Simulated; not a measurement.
Coupled-cluster diagnostics for Ti₃F₂.

Geometry of the singlet (PBE0-D4/def2-SVP):

Cartesian coordinates in Å:
```
Ti 0.861 0.692 -1.484
Ti 0.413 -1.333 -0.322
Ti 0.806 0.780 0.891
F -0.751 1.485 1.351
F -1.329 -1.625 -0.435
```

Correlated methods freeze 17 core orbitals; core or outer-core shells of Ti are correlated, in sets that lack core-valence functions. Another isomer (triplet) lies 0.99 eV lower at PBE0-D4/def2-TZVP; other spin states weren't run for this one.

Problem. Estimate the CCSD(T) correlation energy, the shares of MP2 and (T), T1 and the reference's ⟨S²⟩ for: charge 0, singlet, own geometry in def2-TZVP; and the rough time on 4 threads of Arm Neoverse V1 on a shared host.

Solution. 
```tsv
state	basis	correlation (eV)	MP2 share (%)	(T) share (%)	T1	⟨S²⟩ (pure)	wall time	remarks
charge 0, singlet, own geometry	def2-TZVP	-48.818	87.7	8.3	0.126	0.00 (0.00)	6.9 min	flagged by the program, large T1, restricted SCF unstable
```
Customary marks for T1 are 0.02 (closed shells), 0.045 (open shells) and about 0.05 (3d metals). T1 exceeds 0.02 in 1 of 1 rows and 0.045 in 1; the higher it lies, the less the single-reference result can be trusted.
